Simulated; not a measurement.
CH3Cd, charge +2, doublet, geometry from GFN2-xTB of the parent state (such geometries of metal compounds can be far from the true shape) (a state made from the parent by changing its charge; the spin is typed, not shown lowest) (core potentials on Cd).

The program was given this input:
Input:
```yaml
crystal:
  periodic: [false, false, false]
  atoms:
    - {symbol: Cd, position_ang: [-0.28454196, -0.18019620, -0.22455766]}
    - {symbol: C, position_ang: [1.43785842, 0.91057443, 1.13474344]}
    - {symbol: H, position_ang: [2.00020119, 0.13796806, 1.65532392]}
    - {symbol: H, position_ang: [0.94346545, 1.57074460, 1.84460609]}
    - {symbol: H, position_ang: [2.08719670, 1.47725855, 0.47037687]}
basis:
  gaussian:
    orbitals: def2-SVP
hamiltonian:
  xc: b3lyp
total_charge: 2
magnetization: {spin_polarized: true, initial_magnetization: 1}
```

**Question.** Give the <S^2> at the level B3LYP/def2-SVP.

**Answer.** 0.751

**Question.** What is the computed total energy (B3LYP/def2-SVP)?

**Answer.** -206.7489 Eh

**Question.** Give the number of basis functions at the level B3LYP/def2-SVP.

**Answer.** 60
